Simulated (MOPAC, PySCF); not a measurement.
C4H11InO2, SMILES `C[CH2][In]([O]C)[O]C`, neutral singlet in the gas phase. 

Cartesian coordinates (Å):
```xyz
18

C      3.1499    -0.7623    -0.3203
C      2.4053     0.5666    -0.2303
In     0.2772     0.3765    -0.0465
O     -0.5868    -1.4226     0.0383
C     -1.9440    -1.7373     0.0667
O     -0.9822     1.9212     0.0518
C     -2.3584     1.8912     0.2743
H      2.9848    -1.3889     0.5685
H      4.2361    -0.5982    -0.4099
H      2.8344    -1.3539    -1.1923
H      2.5836     1.1923    -1.1176
H      2.7365     1.1587     0.6359
H     -2.0686    -2.8136     0.2853
H     -2.4517    -1.5476    -0.9001
H     -2.5123    -1.1861     0.8416
H     -2.6206     1.6230     1.3171
H     -2.7826     2.8944     0.0873
H     -2.9005     1.1865    -0.3858
```
Charge 0, multiplicity 1.

All levels are single points at this geometry (CAM-B3LYP-D3(BJ)/def2-SVP); Pople sets use spherical d functions. Orbital energies aren't observables, and empty levels follow the basis.

PM3 in MOPAC gives HOMO (eV) = -10.08.

### Question
Estimate the HOMO (eV) from each of these levels: CAM-B3LYP-D3(BJ)/def2-TZVP in PySCF; B3LYP/6-311+G** (LANL2DZ on In) in PySCF; B3LYP/6-31G* (LANL2DZ on In) in PySCF; BP86/6-31G* (LANL2DZ on In) in PySCF; PBE/6-31G* (LANL2DZ on In) in PySCF; SVWN5/6-31G* (LANL2DZ on In) in PySCF; AM1 in MOPAC; PM6 in MOPAC.

### Answer

```json
[
 {"level": "CAM-B3LYP-D3(BJ)/def2-TZVP in PySCF", "HOMO (eV)": "-8.49"},
 {"level": "B3LYP/6-311+G** (LANL2DZ on In) in PySCF", "HOMO (eV)": "-6.90"},
 {"level": "B3LYP/6-31G* (LANL2DZ on In) in PySCF", "HOMO (eV)": "-6.44"},
 {"level": "BP86/6-31G* (LANL2DZ on In) in PySCF", "HOMO (eV)": "-5.28"},
 {"level": "PBE/6-31G* (LANL2DZ on In) in PySCF", "HOMO (eV)": "-5.16"},
 {"level": "SVWN5/6-31G* (LANL2DZ on In) in PySCF", "HOMO (eV)": "-5.25"},
 {"level": "AM1 in MOPAC", "HOMO (eV)": "-9.71"},
 {"level": "PM6 in MOPAC", "HOMO (eV)": "-10.09"}
]
```
